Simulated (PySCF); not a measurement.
## Adding and removing an electron: AlAt

RHF-CCSD(T); PySCF, scalar-relativistic core potentials, basis sets Al cc-pV(D+d)Z, At cc-pVDZ-PP with ECP60. Neutral (RHF): singlet (closed shell), Re = 2.660 Å, ωe = 294 cm⁻¹, De = 3.36 eV.

AlAt⁺ (UHF): doublet (σ ↑), Re = 2.534 Å, ωe = 322 cm⁻¹. The energies at the minima are -503.49912 hartree for AlAt and -503.18929 for AlAt⁺.

(1) Work out the adiabatic ionisation energy, without and with harmonic zero-point energies (1 hartree = 27.2114 eV, 1 eV = 8065.5 cm⁻¹), and the change of the bond length.

Correlated steps freeze 9 core orbitals. Correlated levels converge slowly with the basis: in double zeta they bind strong bonds too weakly, by up to about 1 eV, and carry superposition errors of some tenths. Spin–orbit coupling is left out, which matters for elements this heavy, above all for dissociation energies. Where the molecule has an RHF reference, its open-shell atoms are computed with UHF. States were picked by a PBE0 search and need not be the measured ground states.

Neutral and ion stand on different kinds of reference determinant, which adds to the error of the difference.

Answers

(1) At CCSD(T): 0.30983 hartree = 8.431 eV between the minima; the zero-point term (322.0 − 294.0)/2 cm⁻¹ = +0.002 eV makes it 8.433 eV. Re changes by -12.6 pm against the neutral. The electron leaves a σ orbital, and the shorter bond of the ion fits an antibonding orbital, or a change in how ionic the bond is.
